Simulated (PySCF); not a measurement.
bromotrifluoromethane (CBrF3), SMILES FC(F)(Br)F. Atoms are numbered in the order given.

```xyz
5

F      1.0784    -0.6226    -1.2766
C      0.0000     0.0000    -0.8233
F     -1.0784    -0.6226    -1.2766
F      0.0000     1.2452    -1.2766
Br     0.0000     0.0000     1.1259
```
Charge 0, spin multiplicity 1.

Geometry optimised at B3LYP-D3(BJ)/def2-SVP.

Two levels are set side by side: PBE/pcSseg-1 (PySCF) and KT2/pcSseg-1 (PySCF). GIAO shifts against CFCl3 (¹⁹F), TMS (¹³C) at the same level; non-relativistic, no solvent, atoms listed together averaged. Without spin–orbit terms, shifts of atoms bonded to Cl or Br come out too high at both levels. Differences are taken from unrounded values.

```
quantity                      KT2
--------------------------  -----
δ(¹⁹F) of F1, F3, F4 (ppm)  -42.5
δ(¹³C) of C2 (ppm)          144.7
```

What does PBE give, and how far is it from KT2? (The exact figures need the calculation; the answer reports its results.)


```csv
quantity,PBE,PBE minus KT2
"δ(¹⁹F) of F1, F3, F4 (ppm)",-37.2,5.3
δ(¹³C) of C2 (ppm),150.9,6.2
```

Rough cost on one machine, each run with all the roots and properties that it gave: KT2 against PBE within a factor of 2.
